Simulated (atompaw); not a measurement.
# Pseudopotential generation for Al: PAW (atompaw), LDA (PW92), scalar-relativistic.

atompaw 4.2.0.5 input, output lines left out:

```
Al 13
LDA-PW scalarrelativistic loggrid 1500 logderivrange -3 5 201
3 3 0 0 0 0
3 1 1
0 0 0
c
c
v
c
v
1
2.35 2.30 1.95 1.75
y
-0.15
n
y
2.25
n
custom rrkj gramschmidtortho sinc
2 0 troulliermartins
2.35
2.35
2.35
2.35
```

Calculated quality:

```
Cutoffs needed                                           : 6 Ry and 8 Ry (the cutoffs (Ry, on a coarse ladder) from which the occupation-weighted sum of valence levels, in a spherical-Bessel basis at the reference potential, stays within 10 and 1 mRy of its value at 400 Ry)
Ghost test                                               : no extra level below or beside the all-electron valence levels (s, p, d, f tested) (spherical-Bessel basis up to 400 Ry, 20 bohr box)
Lowest eigenvalue of the overlap operator                : 0.38 (s channel)
Overlap eigenvalues printed by atompaw (projector basis) : 0.00123, 0.0678, 1.43, 8.9
Share of each valence orbital outside the PAW sphere     : 3s 51 %, 3p 75 %
```

Generation and tests took about 1.4 s on one core of a shared server CPU.
